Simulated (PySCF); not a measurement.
IAO charges from PBE0/pcSseg-1 densities (PySCF) at GFN2-xTB geometries, gas phase, one conformer each. Species are given as SMILES. The IAO scheme counts the electrons in orthogonalised intrinsic atomic orbitals, a minimal basis polarised so that it spans the occupied orbitals exactly.

Task: Rank these species by the highest charge on any of their hydrogens, lowest value first.
A. `[s+]1c(Cl)cc(cc1)C`
B. `FC/C(COC(F)F)=N\[H]`
C. `Cc1ccp(N(C)C)c1`
D. `c1ncsn1`
E. `C#C[SiH2][Si@H]1C[C@@H](C(=O)O)C1`

Result: C (+0.158 e), D (+0.185 e), A (+0.226 e), B (+0.262 e), E (+0.373 e).

Task: Rank these species by the lowest charge on any of their atoms, lowest value first.
A. `n1csnc1`
B. `CCP(C)n1cccc1`
C. `Cc1cc[s+]c(Cl)c1`
D. `C=C[SiH]1CCCCC1`
E. `C#C[SiH2][Si@H]1C[C@@H](C(=O)O)C1`

Result: B (-0.618 e), D (-0.539 e), E (-0.520 e), A (-0.462 e), C (-0.436 e).

Task: For each of these, name the hydrogen and the heavy atom of highest charge and the atom of lowest charge, and give the mean charge of the hydrogens: `[CH2:1]=[CH:2][SiH:3]1[CH2:4][CH2:5][CH2:6][CH2:7][CH2:8]1`; `[CH3:1][c:2]1[cH:3][cH:4][s+:5][c:6]([Cl:7])[cH:8]1`; `[H]/[N:1]=[C:2](\[CH2:3][F:4])[CH2:5][O:6][CH:7]([F:8])[F:9]`; `[CH3:1][CH:2]([CH3:3])[n:4]1[n:5][n:6][cH:7][c:8]1[C:9]([F:10])([F:11])[F:12]`; `[CH2:1]=[CH:2][c:3]1[p:4][cH:5][cH:6][p:7][c:8]1[CH3:9]`; `[CH:1]#[C:2][SiH2:3][Si@H:4]1[CH2:5][C@@H:6]([C:7](=[O:8])[OH:9])[CH2:10]1`; `[cH:1]1[n:2][cH:3][s:4][n:5]1`; `[CH3:1][c:2]1[cH:3][cH:4][p:5]([N:6]([CH3:7])[CH3:8])[cH:9]1`; `[CH3:1][CH2:2][P:3]([CH3:4])[n:5]1[cH:6][cH:7][cH:8][cH:9]1`.

Result: 
```
                           SMILES                     H of highest charge  its q (e)      heavy atom of highest charge  its q (e)                    atom of lowest charge  its q (e)  mean q of all H (e)
                  C=C[SiH]1CCCCC1              H on C2 (vinylic hydrogen)     +0.151                 Si3 (SiH silicon)     +0.891   C4 or C8 (sp3 carbon bound to silicon)     -0.539               +0.117
                 Cc1cc[s+]c(Cl)c1             H on C4 (aromatic hydrogen)     +0.226                  S5 (ring sulfur)     +0.566                C1 (benzylic-type carbon)     -0.436               +0.201
              [H]/N=C(\CF)COC(F)F                  H on N1 (N–H hydrogen)     +0.262                  C7 (CHF2 carbon)     +0.608                      N1 (imine nitrogen)     -0.427               +0.174
             CC(C)n1nncc1C(F)(F)F             H on C7 (aromatic hydrogen)     +0.185                   C9 (CF3 carbon)     +0.801                 C1 or C3 (methyl carbon)     -0.425               +0.158
                     C=Cc1pccpc1C  H on C5 or H on C6 (aromatic hydrogen)     +0.166     P4 (phosphorus bonded to 2 C)     +0.368                C9 (benzylic-type carbon)     -0.425               +0.157
C#C[SiH2][Si@H]1C[C@@H](C(=O)O)C1                   H on O9 (acid proton)     +0.373                 Si4 (SiH silicon)     +0.596  C10 or C5 (sp3 carbon bound to silicon)     -0.520               +0.103
                          c1ncsn1             H on C3 (aromatic hydrogen)     +0.185                  S4 (ring sulfur)     +0.484              N5 (pyridine-type nitrogen)     -0.462               +0.183
                  Cc1ccp(N(C)C)c1            H on C4 (hydrogen on carbon)     +0.158              P5 (ring phosphorus)     +0.652        N6 (nitrogen bonded to 2 C and P)     -0.437               +0.143
                    CCP(C)n1cccc1               H on C4 (methyl hydrogen)     +0.164  P3 (three-coordinate phosphorus)     +0.632      C4 (sp3 carbon bound to phosphorus)     -0.618               +0.150
```

'Or' marks atoms within 0.002 e of each other.

Cost: 9 timed runs behind this (PBE0/pcSseg-1 NMR shielding; inputs of 7 to 22 atoms) took 5.7 s to 2.5 min of wall time each (median 56 s), on one thread of various Arm Neoverse processors (where recorded). Some hosts were shared, so the times are rough.
